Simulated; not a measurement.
A nudged elastic band was laid between two geometries of C$_{2}$H$_{7}$NOSn (12 atoms, charge 0, multiplicity 1).

These are results of RKS PBE0-D4/def2-SVP, not measurements.

```yaml
movable_images: 7
climbing_image: yes
spring: 5.0 eV/Å²
optimiser: quadratic models (default)
start_path: through a guess of the saddle point
force_threshold: 0.05 eV/Å
iteration_limit: 50
end_points: relaxed
```

Initial state:

```xyz
12
Properties=species:S:1:pos:R:3
C -1.061 1.646 1.384
N -1.325 0.496 0.931
Sn 0.267 -0.709 0.360
C -0.030 -1.255 -1.688
O 1.915 0.394 0.607
H -1.887 2.318 1.694
H -0.041 2.070 1.510
H 0.455 -1.992 1.471
H -1.010 -1.742 -1.788
H -0.015 -0.355 -2.319
H 0.756 -1.947 -2.020
H 2.054 1.022 -0.110
```

Final state:

```xyz
12
Properties=species:S:1:pos:R:3
C -1.568 1.839 0.570
N -0.771 1.052 1.243
Sn 0.395 -0.608 0.587
C -0.135 -0.910 -1.461
O 2.303 -0.096 0.801
H -0.685 1.272 2.238
H -1.569 1.493 -0.498
H 0.238 -1.916 1.679
H -0.860 -1.731 -1.545
H -0.581 0.009 -1.869
H 0.772 -1.163 -2.027
H 2.539 0.703 0.316
```

(1) What changes between the two ends?

(2) Give the energies along the band, and the barrier.

(3) What is the geometry of the highest image?

Results:

(1) Bonds broken: C1–H6. Bonds formed: N2–H6.

(2) The run converged. The highest image is number 5 of 0 to 8, 77.1 kcal/mol above the first end and 43.4 kcal/mol above the last; the last end lies 33.8 kcal/mol above the first. The profile has 2 maxima (images 2, 5) with wells between them (image 3): this band takes more than one step, which may be the mechanism or a detour left from its start path. Neighbouring images differ by up to 3.3 eV, so the band resolves the path poorly. A vibrational analysis at the climbing image gives one clearly imaginary mode, 1966i cm⁻¹: a first-order saddle point. The orbitals stay closed-shell, which can raise the energy where a bond breaks towards radicals; this wasn't checked here.

| image | path coordinate (Å) | energy (kcal/mol) | C1–H6 (Å) | N2–H6 (Å) |
| --- | --- | --- | --- | --- |
| 0 | 0.00 | 0.0 | 1.11 | 2.05 |
| 1 | 1.16 | 1.5 | 1.11 | 2.06 |
| 2 | 2.33 | 2.5 | 1.11 | 2.05 |
| 3 | 3.49 | 1.1 | 1.11 | 2.06 |
| 4 | 4.66 | 1.6 | 1.11 | 2.04 |
| 5 | 5.83 | 77.1 | 1.28 | 1.20 |
| 6 | 6.28 | 48.6 | 1.68 | 1.02 |
| 7 | 6.73 | 34.0 | 1.95 | 1.02 |
| 8 | 7.19 | 33.8 | 1.97 | 1.02 |

(3) 
```xyz
12
Properties=species:S:1:pos:R:3:forces:R:3
C -1.409 1.777 0.688 0.00 0.00 0.00
N -0.636 0.947 1.343 0.00 0.00 0.00
Sn 0.419 -0.749 0.586 0.00 0.00 0.00
C -0.104 -0.866 -1.494 0.00 0.00 0.00
O 2.361 -0.390 0.819 0.00 0.00 0.00
H -1.149 1.844 1.943 0.00 0.00 0.00
H -1.606 1.656 -0.413 0.00 0.00 0.00
H 0.165 -2.131 1.559 0.00 0.00 0.00
H -0.687 -1.776 -1.690 0.00 0.00 0.00
H -0.702 0.013 -1.777 0.00 0.00 0.00
H 0.818 -0.884 -2.091 0.00 0.00 0.00
H 2.608 0.505 0.563 0.00 0.00 0.00
```

Run time: 11 min on 2 threads of AMD EPYC 7R13 Processor (Zen 3), on a shared host, peak memory 0.32 GiB.
